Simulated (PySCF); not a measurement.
# Steps of a relaxation of Ce(NC)3

Ce(NC)3 (singlet in the valence; each metal's 4f electrons, 1 of them, lie in its core potential, out of spins and levels). PySCF 2.14.0, RKS PBE0, Ce lcecp-1-SVP with ECP47, N def2-SVP, C def2-SVP; non-relativistic Hamiltonian with scalar-relativistic core potentials where named; density fitting; no spin-orbit coupling. Origin of the start: template. Columns: position (Å) and force (eV/Å). Energies are counted from the last step; some of the 5 steps are shown. Forces carry noise of the integration grid, about 0.01 to 0.03 eV/Å.

Run from Python with OMP_NUM_THREADS=2. Where DIIS fails, smearing, a level shift and second-order steps follow.
It took 37 s on 2 threads of Arm Neoverse N1, with other jobs on the host, from the converged density of the start.

```xyz
7
step 0  E = 0.237 eV
Ce    0.0000    0.0000    0.0000     0.00    0.00    0.00
N     2.4250    0.0000    0.0000    -1.99    0.00    0.00
C     3.6050    0.0000    0.0000     0.69    0.00    0.00
N    -1.2125    2.1001    0.0000     1.00   -1.72    0.00
C    -1.8025    3.1220    0.0000    -0.35    0.60    0.00
N    -1.2125   -2.1001    0.0000     1.00    1.72    0.00
C    -1.8025   -3.1220    0.0000    -0.35   -0.60    0.00
```

```xyz
7
step 1  E = 0.082 eV
Ce    0.0000    0.0000    0.0000     0.00    0.00    0.00
N     2.3711    0.0000    0.0000     0.34    0.00    0.00
C     3.5681    0.0000    0.0000    -1.08    0.00    0.00
N    -1.1855    2.0534    0.0000    -0.17    0.29    0.00
C    -1.7840    3.0900    0.0000     0.54   -0.93    0.00
N    -1.1855   -2.0534    0.0000    -0.17   -0.29    0.00
C    -1.7840   -3.0900    0.0000     0.54    0.93    0.00
```

```xyz
7
step 3  E = 0.000 eV
Ce    0.0000    0.0000    0.0000     0.00    0.00    0.00
N     2.3151    0.0000    0.0000    -0.01    0.00    0.00
C     3.5021    0.0000    0.0000     0.00    0.00    0.00
N    -1.1576    2.0050    0.0000     0.01   -0.01    0.00
C    -1.7511    3.0329    0.0000     0.00    0.00    0.00
N    -1.1576   -2.0050    0.0000     0.01    0.01    0.00
C    -1.7511   -3.0330    0.0000     0.00    0.00    0.00
```

Where does the relaxation end?

It converges at step 4 in D3h:
```xyz
7
step 4  E = 0
Ce    0.0000    0.0000    0.0000
N     2.3143    0.0000    0.0000
C     3.5013    0.0000    0.0000
N    -1.1571    2.0042    0.0000
C    -1.7507    3.0322    0.0000
N    -1.1571   -2.0042    0.0000
C    -1.7507   -3.0322    0.0000
```

How did the contacts change?


| contact | start (Å) | end (Å) |
| --- | --- | --- |
| Ce1–N2 (NC) | 2.425 | 2.314 |
| Ce1–N4 (NC) | 2.425 | 2.314 |
| Ce1–N6 (NC) | 2.425 | 2.314 |


A frequency check found unstable modes (1, the lowest at -26 cm⁻¹), so the relaxed geometry is a saddle point, or these are noise. An lcecp potential fixes the number of 4f electrons, so in runs with it no electron can move into or out of that shell.
